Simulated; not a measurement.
Computed with an electronic-structure code on PBE0-D4/def2-TZVP structures; ΔE is electronic, products minus reactants. CBS: MP2 limit from def2 TZ/QZ plus the TZ coupled-cluster correction, frozen cores. DFT in def2-TZVPP. For Se outer-core shells are correlated without core-valence functions, which leaves a few kJ/mol of doubt a bond. Scalar relativity is left out up to krypton. Each species was taken in one conformer, which may not be the lowest.

Reaction (redistribution): `F[CH2][ZnH]` + `NC1O[SiH2][Se]1` → `[NH2][Zn][CH2]F` + `C1O[SiH2][Se]1`

```csv
level,ΔE (kJ/mol)
PBE0-D4,-40.0
r2SCAN,-44.9
CCSD/def2-TZVPP,-50.2
HF/CBS(def2),-49.8
```

**Question.** What does CCSD(T)/CBS give? (An estimate is asked.)

**Answer.** The program gave: -54.2 kJ/mol. The listed levels differ from it by 14.2, 9.3, 4.0, 4.4 kJ/mol.

Largest T1 diagnostic among the species: 0.015.

The D4 term adds +6.3 kJ/mol with B3LYP and +3.3 kJ/mol with PBE0; it sums over pairs of atoms, weighted by their polarisabilities, and B3LYP, whose exchange is more repulsive, gets the larger term.

B3LYP here is the variant with VWN-RPA as its local correlation; programs differ in this.

Wall-clock times of runs on species here (6 to 10 atoms): PBE0-D4/def2-TZVPP single point (4 runs), 2.6 to 3.3 s each on 2 to 4 threads; CCSD(T)/def2-TZVPP single point (2 runs), 85 s to 3.6 min each on 4 threads. They ran on various Arm Neoverse and Intel Xeon processors. The hosts were shared, and the program was a development build.
